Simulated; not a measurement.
Final energies of [FGe]+ in kcal/mol relative to the state "singlet", each level at its own relaxed geometry (unnamed code in def2-TZVP; correlated levels with the program's default frozen cores; open shells unrestricted; singlets unrestricted at PBE, unrestricted at r2SCAN, unrestricted at B3LYP (VWN5), unrestricted at PBE0, unrestricted at CCSD(T)). These are local relaxations, not a global search.

The multiplicity alone is fixed; the levels may sit in different spatial states of the open shells.

CCSD(T) started from a stationary point reached with PBE0/def2-TZVP, and so inherits that basin.

The structure taken as zero, at frozen-core CCSD(T)/def2-TZVP:

```xyz
2

F      0.0668    -0.0303    -0.8336
Ge    -0.0668     0.0303     0.8336
```
Charge +1, spin multiplicity 1.

```
state          ends at CCSD(T) as    PBE  r2SCAN  B3LYP (VWN5)   PBE0  CCSD(T)
-------  ------------------------  -----  ------  ------------  -----  -------
triplet  bonds of the start (C∞v)  115.5   110.8         117.8  112.8        ?
singlet  bonds of the start (C∞v)    0.0     0.0           0.0    0.0      0.0
```

Task: Estimate the withheld CCSD(T) energies.

Result: 
- triplet, CCSD(T): 113.8
